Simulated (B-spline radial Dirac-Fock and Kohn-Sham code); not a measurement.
## Run log: Cm

ΔSCF core binding energies without Breit or QED terms, calculated with a radial atomic solver. Keys: rel is the Hamiltonian (dirac, or spin-free x2c and nr, where L3 and M5 stand for the whole 2p and 3d shells), method is hf or an exchange,correlation pair (spin-unpolarised, also for the hole states), nuc the nuclear model, radius_factor scales its radius, rmax is the box in bohr, h the logarithmic mesh step, order the B-spline order, points the quadrature points per cell, c_factor scales the speed of light, and damp, ndamp, maxit and tol steer the iteration. The run stops when the commutator error falls below 10·tol·max(1, Z/10), or the numerical noise floor, and the energy has settled to about 1e-8 Ha; the virial ratio is −V/T.

Input (task.json):

```json
{"items": [{"Z": 96, "q": 0, "cfg": [[1, 0, 2], [2, 0, 2], [2, 1, 6], [3, 0, 2], [3, 1, 6], [3, 2, 10], [4, 0, 2], [4, 1, 6], [4, 2, 10], [4, 3, 14], [5, 0, 2], [5, 1, 6], [5, 2, 10], [5, 3, 7], [6, 0, 2], [6, 1, 6], [6, 2, 1], [7, 0, 2]], "A": 247, "rrms": 5.8153, "do": "settings", "holes": ["K", "L3", "M5"],
  "settings": [{"rel": "dirac", "method": "hf", "nuc": "fermi", "radius_factor": 1000.0, "rmax": 45.0, "h": 0.3, "order": 8, "points": 10, "c_factor": 1.0, "maxit": 84, "damp": 0.5, "ndamp": 3, "tol": 1e-08}]}]}
```

Command: `python xray2_run.py task.json out`

Ground-state iterations:

```
iter   energy (Ha)        error
   1   -13673.38593336  1.45e+01
   2   -13925.85776038  4.61e+00
   3   -14063.33674923  9.17e-01
   4   -14074.03094135  1.86e-01
   5   -14074.65906769  9.36e-02
   6   -14074.79694159  1.40e-02
   7   -14074.80023978  2.03e-03
   8   -14074.80045881  6.27e-04
   9   -14074.80048126  1.82e-04
  10   -14074.80048300  2.99e-05
  11   -14074.80048308  3.71e-06
  12   -14074.80048308  7.50e-07
```

The ground state converged in 12 iterations, with total energy -14074.80048 Ha, virial ratio 2.73065 and highest orbital energy -2.80 eV. ΔSCF binding energies: K (1s) 11662.5 eV, L3 (2p3/2) 7387.9 eV, M5 (3d5/2) 3624.1 eV.

Q: One setting is unsound. Which, and why?

A: radius_factor inflates the nucleus far beyond its size, which weakens the binding of the inner electrons. With the default settings (Dirac Hartree-Fock): The ground state converged in 12 iterations, with total energy -31324.48384 Ha, virial ratio 1.79877 and highest orbital energy -4.81 eV. ΔSCF binding energies: K (1s) 129094.1 eV, L3 (2p3/2) 19045.6 eV, M5 (3d5/2) 4027.3 eV.
